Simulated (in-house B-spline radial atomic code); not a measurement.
**PBEsol excitations of the dubnium ion Db⁵⁺**

Method: PBEsol. Computed with an all-electron radial atomic-structure program (B-spline basis): linear response of the closed shell [Rn] 5f14 with the functional's adiabatic kernel; scalar-relativistic (spin-free one-electron X2C), finite nucleus, no spin-orbit coupling, no double excitations, S, P, D and F terms only; shells from n = 4 respond. Only terms of natural parity with L up to 3 were computed.

Spin-orbit coupling is strong here, so these LS terms don't match observed levels.

Command:
```bash
python run_td.py task.json out
```
Settings (radii: box in bohr, nucleus in fm):
```
Z                        105
electrons                100
configuration            [Rn] 5f14
hamiltonian              x2c
method                   pbesol
box_radius               16.35
rms_radius               5.95995
intervals                69
```

Cost of the run: 3.7 s on 1 thread of AMD EPYC 9R45 96-Core Processor (Zen 5) (shared host).

The lowest states, in the order of their Tamm-Dancoff energies; the method's threshold (minus the highest occupied level) is 76.43 eV. Labels give the largest channel, * marks a mixed state, and oscillator strengths are full-response dipole values. Semilocal kernels can invert the small singlet-triplet splittings of Rydberg terms. Energies in eV:

| state | full response | Tamm-Dancoff | oscillator strength |
| --- | --- | --- | --- |
| 5f → 6d 3P | 26.233 | 26.276 | - |
| 5f → 6d 3F | 26.639 | 26.657 | - |
| 5f → 6d 1F | 27.320 | 27.335 | - |
| 5f → 7s 3F | 29.027 | 29.032 | - |
| 5f → 6d 1P | 28.827 | 29.100 | 0.323 |
| 5f → 7s 1F | 29.230 | 29.235 | - |
| 6p → 6d 3P | 38.68 | 38.74 | - |
| 6p → 6d 3F | 39.13 | 39.17 | - |
| 5f → 7p 3D | 40.77 | 40.77 | - |
| 6p → 6d 1F | 40.85 | 40.90 | - |
| 5f → 7p 1D | ? | ? | - |
| 6p → 7s 3P | 42.03 | 42.03 | - |
| 6p → 7s 1P | 42.41 | 42.47 | 0.0976 |
| 6p → 6d 1P | 45.78 | 46.80 | 5.36 |
| 5f → 6f 3S | 51.83 | 51.84 | - |
| 5f → 6f 3D | 52.18 | 52.18 | - |
| 5f → 8s 3F | ? | ? | - |
| 5f → 8s 1F | 52.40 | 52.40 | - |
| 5f → 6f 1D | 52.50 | 52.51 | - |
| 5f → 7d 3P | 52.52 | 52.53 | - |
| 5f → 7d 3F | 52.61 | 52.61 | - |
| 5f → 7d 1F | 52.76 | 52.76 | - |

Task: Where does 5f → 8s 3F lie?

Result: At 52.34 eV in full response, 52.34 eV in Tamm-Dancoff.

Task: Where does 5f → 7p 1D lie?

Result: At 41.13 eV in full response, 41.15 eV in Tamm-Dancoff.

Task: How large is the singlet-triplet splitting of 5f → 6d (F terms) in Tamm-Dancoff?

Result: 0.678 eV, from the unrounded values.

Task: What polarisabilities and dispersion coefficient does the method give?

Result: Dipole 3.579 bohr³, quadrupole 5.138 bohr⁵, C6 21.31 hartree·bohr⁶ for two such species.
